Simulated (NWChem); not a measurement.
|  | SMILES | formula | geometry optimised at |
|---|---|---|---|
| A | Cl[Te]Cl | TeCl2 | PBE0/def2-SVP |
| B | [Cl][Mo]([F])(=[S])=[S] | MoS2ClF | PBE0/def2-SVP |
| C | [CH3][Ge]([CH3])([CH3])[CH3] | C4H12Ge | B3LYP/6-31G* (spherical d) |
| D | [S]=[W]([F])(=[S])[Cl] | WS2ClF | PBE0/def2-SVP |

Q: Rank by dipole moment, lowest first, as NWChem gives it at revPBE/def2-SVP; def2 core potentials past Kr.

A: C (0.00 D), B (0.34 D), D (0.87 D), A (2.03 D)
